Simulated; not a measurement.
Consider the substitution at a C–Al bond: `C/C(Br)=[CH]\[AlH2]` + H–F → `C/C(Br)=C\F` + `[AlH3]`.

Gas-phase electronic energies from the program, PBE0-D4/def2-TZVP geometries. CBS: MP2 limit from def2 TZ/QZ plus the TZ coupled-cluster correction, frozen cores. This one scheme is used for every species. Double bonds are as drawn, so ΔE can hold a change between cis and trans. Functionals use def2-TZVPP. For Br outer-core shells are correlated without core-valence functions, which leaves a few kJ/mol of doubt a bond. Scalar relativity is left out up to krypton.

`C/C(Br)=[CH]\[AlH2]`:

Z-matrix (Å, degrees):
```
C
C 1 1.487
H 1 1.093 2 110.5
H 1 1.093 2 110.5 3 118.2
H 1 1.091 2 110.7 3 -120.9
Br 2 1.920 1 111.6 3 -58.8
C 2 1.332 1 128.6 3 121.2
Al 7 1.938 2 125.3 1 -0.0
H 7 1.088 2 116.4 1 180.0
H 8 1.585 7 118.1 2 179.9
H 8 1.587 7 121.1 2 -0.1
```

H–F:

Z-matrix (Å, degrees):
```
F
H 1 0.920
```

`C/C(Br)=C\F`:

Cartesian coordinates in Å:
```
C -0.349 -0.536 -0.963
C 0.058 0.469 0.049
Br 0.052 2.276 -0.501
C 0.424 0.225 1.297
F 0.457 -1.026 1.772
H -1.366 -0.342 -1.312
H -0.307 -1.538 -0.534
H 0.311 -0.496 -1.833
H 0.719 0.968 2.025
```

`[AlH3]`:

```xyz
4

Al    0.000    0.000    0.000
H    -1.310    0.433    0.781
H     0.083   -1.432   -0.677
H     1.228    0.999   -0.104
```

Problem. Is it downhill or uphill in electronic energy at CCSD(T)/CBS, and by how much? (Estimate.)

Solution. The calculation gave: Uphill: ΔE = +26.9 kcal/mol.

Problem. What do these levels give: PBE-D4, ωB97X-V, CCSD/def2-TZVPP, HF/def2-QZVPP, SCS-MP2/def2-QZVPP, MP2/CBS(def2)? (Estimate.)

Solution. The program gave: PBE-D4 23.8, ωB97X-V 21.5, CCSD/def2-TZVPP 24.5, HF/def2-QZVPP 19.4, SCS-MP2/def2-QZVPP 26.7, MP2/CBS(def2) 30.3 kcal/mol.

Largest T1 diagnostic among the species: 0.010.

In def2-TZVPP, CCSD(T) changes the Hartree–Fock value by +6.0 kcal/mol (the triples alone add +0.9 kcal/mol) and MP2 changes it by +9.4 kcal/mol. The D4 term adds +2.0 kcal/mol with B3LYP and +1.1 kcal/mol with PBE0; it sums over pairs of atoms, weighted by their polarisabilities, and B3LYP, whose exchange is more repulsive, gets the larger term.

B3LYP here is the variant with VWN-RPA as its local correlation; programs differ in this.

Wall-clock times of runs on species here (2 to 11 atoms): PBE-D4/def2-TZVPP single point (4 runs), 0.2 to 3.1 s each on 2 to 4 threads; PBE0-D4/def2-TZVPP single point (4 runs), 0.15 to 4.1 s each on 2 to 4 threads; wB97X-V/def2-TZVPP single point (4 runs), 0.4 to 11 s each on 2 to 4 threads; PBE0-D4/def2-TZVP vibrational analysis (3 runs), 1.2 s to 2.5 min each on 2 to 4 threads; MP2/def2-QZVPP single point (2 runs), 24 to 34 s each on 4 threads; CCSD(T)/def2-TZVPP single point (4 runs), 0.25 s to 4.7 min each on 2 to 4 threads. The processor was Arm Neoverse V1 (where recorded). Some hosts were shared, so the times are rough. The program was a development build.
